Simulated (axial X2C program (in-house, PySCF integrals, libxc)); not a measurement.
Curves of NaFr⁺ by EOM-EA-CCSD

Calculated with an axial X2C code built on PySCF integrals: two-component X2C with atomic mean-field Coulomb and Gaunt terms, Gaussian nuclei, basis Fr dyall-acv3z, Na dyall-acv3z with contracted cores.

Energies in eV from the lowest point of the lowest state; states are followed by energy order within each Ω. Reference: NaFr²⁺, 16 electrons correlated in 88 virtual spinors with an MP2 remainder; levels at this size can be off by some tenths of an eV. Masses 223.020 and 22.990 u.

| R (Å) | (1)Ω=1/2 | (2)Ω=1/2 | (3)Ω=1/2 | (1)Ω=3/2 | (4)Ω=1/2 | (5)Ω=1/2 |
| --- | --- | --- | --- | --- | --- | --- |
| 4.120 | 0.0425 | 2.1432 | 2.3450 | 2.4011 | 3.1702 | 3.9458 |
| 4.299 | 0.0182 | 2.0401 | 2.3284 | 2.3808 | 3.0838 | 3.8841 |
| 4.478 | 0.0076 | 1.9447 | 2.3163 | 2.3651 | 3.0028 | 3.8241 |
| 4.679 | 0.0000 | 1.8422 | 2.2989 | 2.3442 | 2.9149 | 3.7413 |
| 4.881 | 0.0122 | 1.7543 | 2.2946 | 2.3356 | 2.8404 | 3.6549 |
| 5.150 | 0.0404 | 1.6515 | 2.2954 | 2.3318 | 2.7521 | 3.5385 |

No minimum in range: (2)Ω=1/2, (1)Ω=3/2, (4)Ω=1/2, (5)Ω=1/2; the order of states may turn beyond it. T1 of the reference reaches 0.003 (Lee–Taylor). Curves followed by order can swap character. Number of frozen shells: Fr 5 s, 4 p, 3 d, 1 f; Na 1 s. Roots with under 60 % one-particle weight at any point are counted in the labels but not shown, and the list ends where the roots sought for some Ω run out; states that need a further excitation are missing and may lie low or lowest. Curves with a minimum but no constants failed the fit check.

Timing: 7 timed runs behind this (inputs of 2 atoms) took 13 s to 2.3 min of wall time each (median 15 s), on one thread of Arm Neoverse V2. The hosts were shared with other jobs, which can slow a run.
